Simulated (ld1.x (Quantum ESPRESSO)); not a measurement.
**Pseudopotential generation for thulium: RRKJ, PBEsol, scalar-relativistic.**

```
Element                 : Tm
Generator               : ld1.x (Quantum ESPRESSO) 7.5
Type                    : norm-conserving RRKJ (Kleinman–Bylander form)
Functional              : PBEsol
Relativity              : scalar-relativistic
Frozen core             : [Kr] 4d10
Valence charge          : 23
Reference configuration : 4f13 5s2 5p6 5d1 6s1 6p0
Partial waves           : 5p (bound): rc 1.65 bohr; 5d (bound): rc 2.70 bohr; 4f (bound): rc 1.30 bohr; 5s (bound): rc 2.20 bohr
Local potential         : the s channel
Core correction         : Bessel-smoothed model core, default radius (core density twice the valence density)
rho0                    : 0.001
```

Occupied shells without a wave of their own: 6s. They enter only through the test configuration that unscreens the potential, and ld1.x also counts them in the model core charge.

All-electron outer shells of the reference configuration (PBEsol, scalar-relativistic, ld1.x):

```tsv
shell	level (eV)	outermost node (bohr)	outermost maximum (bohr)
4p	-325.62	0.26	0.49
4d	-171.12	0.24	0.50
5s	-52.97	0.59	1.10
5p	-26.54	0.63	1.26
6s	-3.87	1.49	3.33
4f	-2.76	–	0.50
6p	-1.21	1.85	4.85
5d	-0.74	0.72	2.18
```

Does the generator finish with these settings?

No. ld1.x (Quantum ESPRESSO) 7.5 stopped with "run_pseudo: Errors in PS-KS equation": the pseudo-atom solver did not find the valence states with the expected number of nodes, which is the usual sign of a ghost state. Before that it printed "Warning: n=4, l=3 expected 0 nodes, found 1".

The run behind this lasted 1.2 s of wall time on one thread (processor not recorded).
